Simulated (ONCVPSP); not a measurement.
# Building the ONCV potential for Th (LDA (Perdew-Zunger), scalar-relativistic).

* Element: thorium
* Generator: ONCVPSP 4.0.1
* Type: optimised norm-conserving Vanderbilt (ONCV)
* Functional: LDA (Perdew-Zunger)
* Relativity: scalar-relativistic
* Frozen core: [Rn]
* Valence charge: 4
* Reference configuration: 6d2 7s2
* Partial waves: 7s: rc 3.70 bohr, ncon 4, nbas 8, qcut 1.6 1/bohr, 1 projector; p scattering state at 0.22 Ha: rc 3.45 bohr, ncon 4, nbas 8, qcut 2.6 1/bohr, 2 projectors, debl 2.2 Ha; 6d: rc 3.50 bohr, ncon 4, nbas 8, qcut 5 1/bohr, 2 projectors, debl 3.3 Ha; f scattering state at 0.09 Ha: rc 3.40 bohr, ncon 3, nbas 6, qcut 3.3 1/bohr, 1 projector
* Local potential: polynomial inside 2.95 bohr (lpopt 5, dvloc0 0 Ha)
* Core correction: none

In the p channel the program set the typed energies aside and used 0.050, 2.250 Ha. In the f channel the program set the typed energies aside and used -0.147 Ha.

Results:

- Cutoffs needed: 4.7 Ha and 11 Ha (the cutoffs (Ha) at which the residual kinetic energy of the hardest occupied pseudo-wave falls to 1 and 0.1 mHa per electron) The cutoffs count occupied waves only; projector 2 of the p channel, the hardest unoccupied one, needs 24 Ha at the loose tolerance.
- Ghost test: ghosts flagged at negative energy: s at -20.7 eV; GHOST(+) flagged for p at 49.7 eV; a true bound ghost makes a file unfit for plane-wave use
- Configuration tests: 1 of 4 tests not solved or not reliable

Generation and tests took about 4.7 s on one core of a shared server CPU.
